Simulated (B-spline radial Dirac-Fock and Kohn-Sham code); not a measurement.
**Run log: Ra⁷⁺**

ΔSCF core binding energies without Breit or QED terms, calculated with a radial finite-basis atomic code. Keys: rel is the Hamiltonian (dirac, or spin-free x2c and nr, where L3 and M5 stand for the whole 2p and 3d shells), method is hf or an exchange,correlation pair (spin-unpolarised, also for the hole states), nuc the nuclear model, radius_factor scales its radius, rmax is the box in bohr, h the logarithmic mesh step, order the B-spline order, points the quadrature points per cell, c_factor scales the speed of light, and damp, ndamp, maxit and tol steer the iteration. The run stops when the commutator error falls below 10·tol·max(1, Z/10), or the numerical noise floor, and the energy has settled to about 1e-8 Ha; the virial ratio is −V/T.

Input (task.json):

```json
{"items": [{"Z": 88, "q": 7, "cfg": [[1, 0, 2], [2, 0, 2], [2, 1, 6], [3, 0, 2], [3, 1, 6], [3, 2, 10], [4, 0, 2], [4, 1, 6], [4, 2, 10], [4, 3, 14], [5, 0, 2], [5, 1, 6], [5, 2, 10], [6, 0, 2], [6, 1, 1]], "A": 226, "rrms": 5.7211, "do": "settings", "holes": ["K", "L3", "M5"],
  "settings": [{"rel": "dirac", "method": "hf", "nuc": "fermi", "radius_factor": 1.0, "rmax": 45.0, "h": 0.18, "order": 8, "points": 10, "c_factor": 1.0, "maxit": 60, "damp": 0.5, "ndamp": 3, "tol": 1e-08}]}]}
```

Command: `python xray2_run.py task.json out`

Ground-state iterations:

```
iter   energy (Ha)        error
   1   -25005.83959063  1.80e+00
   2   -25015.82256426  2.51e-01
   3   -25017.08862416  8.13e-02
   4   -25017.18583958  2.87e-02
   5   -25017.20007182  7.03e-03
   6   -25017.20095442  1.97e-03
   7   -25017.20103884  2.76e-04
   8   -25017.20103992  3.22e-05
   9   -25017.20103994  1.27e-06
  10   -25017.20103994  1.15e-07
```

The ground state converged in 10 iterations, with total energy -25017.20104 Ha, virial ratio 1.83611 and highest orbital energy -88.50 eV. ΔSCF binding energies: K (1s) 104633.0 eV, L3 (2p3/2) 15587.4 eV, M5 (3d5/2) 3204.7 eV.
